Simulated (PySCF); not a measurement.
Someone meant to run MP2/STO-3G run with PySCF on propane (C₃H₈), singlet, at a GFN2-xTB geometry.

PySCF was given this input:
```python
from pyscf import gto, scf, mp

mol = gto.Mole()
mol.atom = '''
C     0.00019816   -0.00959544    0.59262286
C     0.00203840    1.26473711   -0.24264066
C    -0.00221431   -1.25621880   -0.28345724
H    -0.88125307   -0.01855469    1.23781232
H     0.88208063   -0.02151901    1.23717471
H     0.00374846    2.14435597    0.39712642
H    -0.00350616   -2.15608872    0.32749829
H     0.39877665    1.28114959   -0.52907137
H    -0.87993462    1.30417409   -0.87851563
H    -0.88428061   -1.27207466   -0.92022745
H     0.87933296   -1.27503946   -0.92086516
'''
mol.basis = 'sto-3g'
mol.charge = 0
mol.spin = 0
mol.verbose = 4
mol.build()

mf = scf.RHF(mol)
mf.kernel()

pt = mp.MP2(mf)
pt.kernel()
print('E(MP2) = %.10f' % pt.e_tot)
mf.analyze()
```

The log (banner, timings and long lists left out):

```
PySCF version 2.14.0

[INPUT] verbose = 4
[INPUT] num. atoms = 11
[INPUT] num. electrons = 26
[INPUT] charge = 0
[INPUT] spin (= nelec alpha-beta = 2S) = 0
[INPUT] symmetry False subgroup None
[INPUT] Mole.unit = angstrom
[INPUT] Symbol           X                Y                Z      unit          X                Y                Z       unit  Magmom
[...]
nuclear repulsion = 87.2170025184897
number of shells = 17
number of NR pGTOs = 69
number of NR cGTOs = 23
basis = sto-3g
ecp = {}

******** <class 'pyscf.scf.hf.RHF'> ********
method = RHF
initial guess = minao
damping factor = 0
level_shift factor = 0
DIIS = <class 'pyscf.scf.diis.CDIIS'>
diis_start_cycle = 1
diis_space = 8
diis_damp = 0
SCF conv_tol = 1e-09
SCF conv_tol_grad = None
SCF max_cycles = 50
direct_scf = True
direct_scf_tol = 1e-13
Set gradient conv threshold to 3.16228e-05
Initial guess from minao.
init E= -117.109529702168
[...]
cycle= 1 E= -115.763185027173  delta_E= 1.35  |g|= 0.19  |ddm|= 3.67
[...]
cycle= 2 E= -115.776948956662  delta_E= -0.0138  |g|= 0.0427  |ddm|= 0.313
[...]
cycle= 3 E= -115.777706292146  delta_E= -0.000757  |g|= 0.00629  |ddm|= 0.0802
[...]
cycle= 4 E= -115.777721019499  delta_E= -1.47e-05  |g|= 0.000564  |ddm|= 0.0109
[...]
cycle= 5 E= -115.777721126138  delta_E= -1.07e-07  |g|= 9.34e-05  |ddm|= 0.000864
[...]
cycle= 6 E= -115.777721130208  delta_E= -4.07e-09  |g|= 1.36e-05  |ddm|= 0.000168
[...]
cycle= 7 E= -115.777721130307  delta_E= -9.95e-11  |g|= 2.27e-06  |ddm|= 2.79e-05
[...]
Extra cycle  E= -115.77772113031  delta_E= -2.76e-12  |g|= 7.77e-07  |ddm|= 3.83e-06
converged SCF energy = -115.77772113031

******** <class 'pyscf.mp.mp2.RMP2'> ********
nocc = 13, nmo = 23
E(RMP2) = -115.923642042577  E_corr = -0.145920912267344
E(SCS-RMP2) = -115.941816662787  E_corr = -0.164095532476701
E_corr(same-spin) = -0.0127033410508993
E_corr(oppo-spin) = -0.133217571216445
E(MP2) = -115.9236420426
**** SCF Summaries ****
Total Energy =                        -115.777721130310098
Nuclear Repulsion Energy =              87.217002518489707
One-electron Energy =                 -326.329224146847082
Two-electron Energy =                  123.334500498047277
Two-electron Coulomb Energy =          141.998237428627135
DFT Exchange-Correlation Energy =      -18.663736930579859
HOMO-LUMO gap [eV] =                    28.639854327468107
**** MO energy ****
[...]
 ** Mulliken pop on meta-lowdin orthogonal AOs  **
 ** Mulliken pop  **
[...]
 ** Mulliken atomic charges  **
charge of    0C =      0.01672
charge of    1C =     -0.35264
charge of    2C =     -0.10016
charge of    3H =      0.02904
charge of    4H =      0.03184
charge of    5H =      0.10086
charge of    6H =      0.03362
charge of    7H =      0.07274
charge of    8H =      0.10002
charge of    9H =      0.03215
charge of   10H =      0.03579
Dipole moment(X, Y, Z, Debye): -0.52929, -0.11390,  0.42408
```

### Question
What went wrong, and how is it mended?

### Answer
Atom 8 was placed far too close to atom 2. The run ends without an error, but with the wrong result: -115.92364 Eh against -117.04353 Eh for the correct input (702.7 kcal/mol). Signs: nuclear repulsion 87.22 Eh in place of 82.95 Eh; MP2 correlation energy -0.1459 Eh in place of -0.1577 Eh. Mend: move it back to a bonding distance.
```diff
 mol.atom = '''
-C     0.00019816   -0.00959544    0.59262286
-C     0.00203840    1.26473711   -0.24264066
-C    -0.00221431   -1.25621880   -0.28345724
-H    -0.88125307   -0.01855469    1.23781232
-H     0.88208063   -0.02151901    1.23717471
-H     0.00374846    2.14435597    0.39712642
-H    -0.00350616   -2.15608872    0.32749829
-H     0.39877665    1.28114959   -0.52907137
-H    -0.87993462    1.30417409   -0.87851563
-H    -0.88428061   -1.27207466   -0.92022745
-H     0.87933296   -1.27503946   -0.92086516
+    C     0.000198   -0.009595    0.592623
+    C     0.002038    1.264737   -0.242641
+    C    -0.002214   -1.256219   -0.283457
+    H    -0.881253   -0.018555    1.237812
+    H     0.882081   -0.021519    1.237175
+    H     0.003748    2.144356    0.397126
+    H    -0.003506   -2.156089    0.327498
+    H     0.883679    1.301209   -0.879153
+    H    -0.879935    1.304174   -0.878516
+    H    -0.884281   -1.272075   -0.920227
+    H     0.879333   -1.275039   -0.920865
 '''
```
